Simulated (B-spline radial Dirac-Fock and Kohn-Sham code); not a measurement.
## EELS cross sections of the Am P2 (6p1/2) edge

System: atomic americium, configuration [Rn] 5f7 7s2. Calculated with a radial finite-basis atomic code, using the first Born approximation with generalised oscillator strengths from a Dirac-Hartree-Slater potential (longitudinal and transverse terms; continuum final states only, so no white lines or fine structure). The edge is taken at 34.60 eV (orbital energy of the model).

Generalised oscillator strength df/dE of the whole subshell in 10⁻³ per eV, against momentum transfer:

| q (1/a₀) | 30 eV above | 40 eV above | 50 eV above | 65 eV above |
| --- | --- | --- | --- | --- |
| 0.0400 | 12.4 | 7.91 | 5.41 | 3.33 |
| 0.0527 | 12.4 | 7.93 | 5.42 | 3.34 |
| 0.0695 | 12.5 | 7.97 | 5.44 | 3.35 |
| 0.0916 | 12.5 | 8.02 | 5.48 | 3.37 |
| 0.121 | 12.7 | 8.12 | 5.55 | 3.41 |
| 0.159 | 12.9 | 8.29 | 5.67 | 3.49 |
| 0.210 | 13.3 | 8.58 | 5.88 | 3.61 |
| 0.277 | 14.0 | 9.09 | 6.24 | 3.83 |
| 0.365 | 15.1 | 9.95 | 6.86 | 4.21 |
| 0.481 | 16.9 | 11.4 | 7.95 | 4.87 |
| 0.634 | 19.8 | 13.8 | 9.79 | 6.02 |
| 0.836 | 23.4 | 17.4 | 12.8 | 8.00 |
| 1.10 | 26.0 | 21.8 | 17.2 | 11.3 |
| 1.45 | 23.1 | 23.4 | 21.4 | 15.9 |
| 1.91 | 13.3 | 17.0 | 19.3 | 18.5 |
| 2.52 | 5.57 | 7.92 | 10.6 | 13.3 |
| 3.33 | 1.48 | 2.36 | 3.60 | 5.61 |
| 4.39 | 0.105 | 0.195 | 0.371 | 0.790 |
| 5.78 | 0.0382 | 0.0475 | 0.0619 | 0.0972 |
| 7.62 | 0.00812 | 0.00964 | 0.0115 | 0.0151 |
| 10.0 | 0.00186 | 0.00229 | 0.00281 | 0.00387 |
| 13.2 | 7.48e-05 | 9.19e-05 | 0.000118 | 0.000186 |
| 17.5 | 6.50e-05 | 7.57e-05 | 8.62e-05 | 0.000102 |
| 23.0 | 1.73e-05 | 2.01e-05 | 2.29e-05 | 2.71e-05 |
| 30.3 | 2.87e-06 | 3.39e-06 | 3.89e-06 | 4.59e-06 |
| 40.0 | 6.49e-07 | 7.58e-07 | 8.64e-07 | 1.02e-06 |

As q goes to zero the values tend to the optical oscillator strength. At 65 eV above the edge the largest value on this grid is at q = 1.91 per a₀; a free electron at rest would take up the loss of 100 eV at q = 2.71 per a₀, where the Bethe ridge forms once the loss is well above the edge energy.
